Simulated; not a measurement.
Th I, 90 electrons, occupied as [Hg] 6p5.75 6d2.25 7s2 (fractional occupations, a model configuration).

All-electron calculation, Dirac Kohn-Sham, PBE, spin-unpolarised, spherical densities, point nucleus; open shells fill j = l - 1/2 first. Program: a radial shooting solver on a logarithmic mesh with Libxc functionals.

Energy parts (Ry):
part                        energy
total                  -53072.7614
kinetic                 64378.7839
electron-nucleus      -136389.5706
Hartree                 19857.0705
exchange-correlation     -919.0451

Orbitals (lengths in bohr, moments of r in powers of bohr; r(90%) holds 90 % of the orbital's charge):
orbital  occ.  eigenvalue (Ry)  r(90%)      <r>
1s1/2       2        -8071.417  0.0260  0.01409
2s1/2       2        -1495.011  0.0923  0.05842
2p1/2       2        -1440.197  0.0801  0.04745
2p3/2       4        -1187.737  0.0933  0.05741
3s1/2       2        -374.6096   0.224   0.1520
3p1/2       2        -349.7956   0.216   0.1430
3p3/2       4        -291.9693   0.241   0.1610
3d3/2       4        -252.5105   0.216   0.1390
3d5/2       6        -240.6523   0.223   0.1443
4s1/2       2        -94.17946   0.475   0.3314
4p1/2       2        -83.09289   0.479   0.3303
4p3/2       4        -68.19007   0.529   0.3663
4d3/2       4        -50.48331   0.540   0.3643
4d5/2       6        -47.72871   0.556   0.3753
4f5/2       6        -24.50670   0.572   0.3676
4f7/2       8        -23.80450   0.580   0.3732
5s1/2       2        -20.74152   0.986   0.6980
5p1/2       2        -16.52760    1.04   0.7288
5p3/2       4        -13.11456    1.15   0.8077
5d3/2       4         -6.96336    1.33   0.9134
5d5/2       6         -6.46104    1.37   0.9417
6s1/2       2         -3.36601    2.18    1.536
6p1/2       2         -2.15160    2.47    1.718
6p3/2    3.75         -1.57397    2.80    1.943
6d3/2    2.25         -0.25178    4.71    3.040
6d5/2       0         -0.21306    5.00    3.214
7s1/2       2         -0.32409    5.91    4.058
7p1/2       0         -0.12386    7.98    5.328
7p3/2       0         -0.08013    9.35    6.229

The highest occupied level is 6d3/2 at -3.426 eV. Summed over all electrons, <r^2> = 110.0 bohr^2, which gives a Langevin (diamagnetic) susceptibility term of -87.1 x 10^-6 cm^3/mol. The density falls to 0.001 e/bohr^3 at r = 5.45 bohr.

Run on one thread of a shared host, so times are rough (Arm Neoverse N1): 0.31 s of CPU time, 0.31 s wall, 15 iterations on 2728 mesh points.
